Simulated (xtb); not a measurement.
xtb was given this input:
```
$ xtb mol.xyz --gfn 2 --chrg 1 --uhf 1 --json

# file mol.xyz
3

C     -0.00000000    -0.00000000    -0.72004593
N      0.00000000     0.00000000     0.40993120
H      0.00000000     0.00000000     1.45075717
```

Task: Predict the total energy from GFN2-xTB in xtb.

Result: -4.8549 Eh

Task: What is the computed partial charges in atom order (GFN2-xTB)?

Result: C1 0.36, N2 0.19, H3 0.45
